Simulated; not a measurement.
The numbers below are computed, except where a source is named.
Coulomb parameter of the 4d shell of neutral niobium in the model configuration [Kr] 4d4 5s1, as a second difference U = [E(n + 0.5) + E(n - 0.5) - 2 E(n)] / (0.5)^2 with all orbitals relaxed. "Bare": the charge of the atom changes with n. "Screened": the 5s shell takes up the change at fixed total charge, which measures U(4d,4d) + U(5s,5s) - 2 U(4d,5s). Code: a radial shooting solver on a logarithmic mesh with Libxc functionals. Model: Dirac Kohn-Sham, LDA (Slater exchange, Perdew-Wang correlation), spin-unpolarised, spherical densities, finite nucleus; open shells are shared between the two j in proportion to 2j + 1; Fermi nuclear charge, rms radius 4.324 fm. Estimate both.

Answer. U(bare) = 7.061 eV, U(screened by 5s) = 0.762 eV. The step up makes a negative ion, whose loosely bound charge lowers the bare value.

Time and hardware: 5 timed runs behind this needed 0.14 to 0.16 s of wall time each (median 0.15 s), on one thread (processor not recorded).
